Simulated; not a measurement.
Consider the formal exchange of groups at the Si–C bond: `OC[SiH2][SiH3]` + `C[SiH]1[CH2][AlH]1` → `[SiH3][SiH2][SiH]1[CH2][AlH]1` + ethanol.

Computed with an electronic-structure code on PBE0-D4/def2-TZVP structures; ΔE is electronic, products minus reactants. CBS: MP2 limit from def2 TZ/QZ plus the TZ coupled-cluster correction, frozen cores. One conformer a species, not always the lowest.

| species | CCSD(T)/CBS(def2) energy (Eh) |
| --- | --- |
| `OC[SiH2][SiH3]` | -696.16977 |
| `C[SiH]1[CH2][AlH]1` | -611.36309 |
| `[SiH3][SiH2][SiH]1[CH2][AlH]1` | -1152.65693 |
| `CCO` | -154.88256 |

Question: Work out ΔE.

Answer: ΔE = (-1152.65693) + (-154.88256) − (-696.16977) − (-611.36309) = -0.00663 Eh = -17.4 kJ/mol.

Largest T1 diagnostic among the species: 0.014.

The D4 term adds −3.1 kJ/mol with B3LYP and −1.9 kJ/mol with PBE0; it sums over pairs of atoms, weighted by their polarisabilities, and B3LYP, whose exchange is more repulsive, gets the larger term.

B3LYP here is the variant with VWN-RPA as its local correlation; programs differ in this.

Wall-clock times of runs on species here: PBE0-D4/def2-TZVP vibrational analysis (2 runs), 63 s to 2.3 min each. They ran on 2 threads of AMD EPYC 9B14 (where recorded). Some shared hosts; development build.
